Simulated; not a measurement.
Reaction (formal exchange of groups at a B–I bond): `CBI` + `C=C(F)I` → `C=C(F)BC` + I₂

Computed with an electronic-structure code on PBE0-D4/def2-TZVP structures; ΔE is electronic, products minus reactants. CCSD(T)/CBS adds triple-zeta CCSD(T) − MP2 to the extrapolated MP2 energy (def2 sets, frozen cores). Functionals use def2-TZVPP. B3LYP here is the variant with VWN-RPA as its local correlation; programs differ in this. HSE06 is defined as in plane-wave codes. def2 core potentials past Kr. For I outer-core shells are correlated without core-valence functions, which leaves a few kJ/mol of doubt a bond. Each species was taken in one conformer, which may not be the lowest.

`CBI`:

Z-matrix (Å, degrees):
```
C
B 1 1.545
H 1 1.098 2 108.6
H 1 1.089 2 115.8 3 -122.9
H 1 1.097 2 109.0 3 113.6
I 2 2.124 1 122.2 3 121.7
H 2 1.192 1 123.2 3 -58.1
```

`C=C(F)I`:

Z-matrix (Å, degrees):
```
C
C 1 1.318
H 1 1.083 2 119.5
H 1 1.079 2 120.8 3 180.0
F 2 1.327 1 122.2 3 0.0
I 2 2.077 1 125.3 3 180.0
```

`C=C(F)BC`:

Z-matrix (Å, degrees):
```
C
B 1 1.554
H 1 1.097 2 109.2
H 1 1.091 2 116.6 3 -123.4
H 1 1.097 2 109.0 3 113.5
C 2 1.549 1 123.6 3 124.0
H 2 1.198 1 119.3 3 -56.1
F 6 1.354 2 116.3 1 179.6
C 6 1.332 2 126.2 1 -0.5
H 9 1.081 6 119.5 2 0.1
H 9 1.084 6 121.9 2 -179.9
```

I₂:

Z-matrix (Å, degrees):
```
I
I 1 2.656
```

```csv
level,ΔE (kcal/mol),difference from CCSD(T)/CBS
BLYP-D4,-3.5,-1.7
B3LYP-D4,-4.0,-2.2
r2SCAN0-D4,-1.1,0.7
CAM-B3LYP-D4,-3.6,-1.8
ωB97X-V,-1.7,0.1
PBE,-1.0,0.8
B3LYP,-4.4,-2.6
r2SCANh,-0.6,1.2
HSE06,-1.7,0.1
CAM-B3LYP,-3.8,-2.0
RPA@PBE/def2-TZVPP,1.5,3.3
MP2/def2-TZVPP,4.8,6.6
CCSD(T)/def2-TZVPP,2.0,3.8
HF/def2-QZVPP,-7.0,-5.2
SCS-MP2/def2-QZVPP,0.2,2.0
MP2/CBS(def2),1.1,2.9
CCSD(T)/CBS,-1.8,0
```

Largest T1 diagnostic among the species: 0.012.

From BLYP to BHLYP (50 % exact exchange), in def2-TZVPP and without D4, ΔE moves by −1.2 kcal/mol. At CCSD(T), def2-SVP lies +1.8 kcal/mol from the extrapolated value and def2-TZVPP +3.8 kcal/mol. In def2-TZVPP, CCSD(T) changes the Hartree–Fock value by +8.0 kcal/mol (the triples alone add +1.2 kcal/mol) and MP2 changes it by +10.9 kcal/mol.

CCSD(T)/CBS has its own doubt, a few kJ/mol and more with outer-core shells, so smaller differences from it don't rank the levels.

Wall times of runs on species here (2 to 11 atoms): BLYP-D4/def2-TZVPP single point (4 runs), 0.4 to 1.4 s each on 2 to 4 threads; CAM-B3LYP-D4/def2-TZVPP single point (4 runs), 0.55 to 2.5 s each on 2 to 4 threads; r2SCAN0-D4/def2-TZVPP single point (4 runs), 1 to 3.2 s each on 2 to 4 threads; CCSD(T)/def2-QZVPP single point, 5 s on 4 threads; MP2/def2-QZVPP single point (3 runs), 9 to 12 s each on 2 to 4 threads; PBE0-D4/def2-TZVP vibrational analysis (4 runs), 3.5 to 62 s each on 2 to 4 threads. They ran on Arm Neoverse V2 or Intel Xeon 6975P-C (where recorded). Some hosts were shared, and the program was a development build.
